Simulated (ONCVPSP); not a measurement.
francium: ONCV pseudisation with PBE, fully relativistic reference atom.

```json
{
 "Element": "Fr (Z = 87)",
 "Generator": "ONCVPSP 4.0.1",
 "Type": "optimised norm-conserving Vanderbilt (ONCV)",
 "Functional": "PBE",
 "Relativity": "fully relativistic",
 "Frozen core": "[Xe] 4f14 5d10",
 "Valence charge": "9",
 "Reference configuration": "6s2 6p6 7s0.75 (charge +0.25)",
 "Partial waves": "6s+7s: rc 2.70 bohr, ncon 3, nbas 7, qcut 5.3 1/bohr, 2 projectors; 6p: rc 3.60 bohr, ncon 4, nbas 7, qcut 3.5 1/bohr, 2 projectors, debl 3.9 Ha; d scattering state at 0.34 Ha: rc 3.05 bohr, ncon 5, nbas 8, qcut 3.7 1/bohr, 3 projectors, debl 0.6 Ha",
 "Local potential": "polynomial inside 2.30 bohr (lpopt 5, dvloc0 4 Ha)",
 "Core correction": "Teter function, fcfact 1.75, rcfact 1.65"
}
```

Open shells are filled in proportion to 2j + 1.

In the d channel the program set the typed energies aside and used 0.050, 0.650, 1.250 Ha (j = l + 1/2; the other j can differ).

Poles of the logarithmic derivatives, all-electron (AE) and pseudo (PS). s: poles at -0.9, 2.7 (AE) and -0.9, 2.7 (PS) Ha. p3/2: poles at -0.3, 1.5, 4.5 (AE) and -0.3, 1.4, 4.3 (PS) Ha. p1/2: poles at -0.6, 1.3, 4.1 (AE) and -0.6, 1.2, 4.0 (PS) Ha. d5/2: poles at 0.8, 3.9 (AE) and 0.8, 4.0 (PS) Ha. d3/2: poles at 0.8, 3.8 (AE) and 0.8, 3.6 (PS) Ha. Test radii: s 2.75, p3/2 3.66, p1/2 3.66, d5/2 3.09, d3/2 3.09 bohr.

- Cutoffs needed: 8.3 Ha and 10 Ha (the cutoffs (Ha) at which the residual kinetic energy of the hardest occupied pseudo-wave falls to 1 and 0.1 mHa per electron)
- Ghost test: ghosts flagged at negative energy: d5/2 at -36.2 eV, d3/2 at -627.8 eV; GHOST(+) flagged for d3/2 at 480.4 eV; a true bound ghost makes a file unfit for plane-wave use
- Largest excitation error: -2.2 meV (all-electron minus pseudo) for 6s2 6p6 7s0, out of 4 test configurations
- rms error of d²Exc/dni dnj: 6.95 mHa without and 3.07 mHa with the model core

The ONCVPSP run behind this took 11 s of wall time on one thread (processor not recorded).
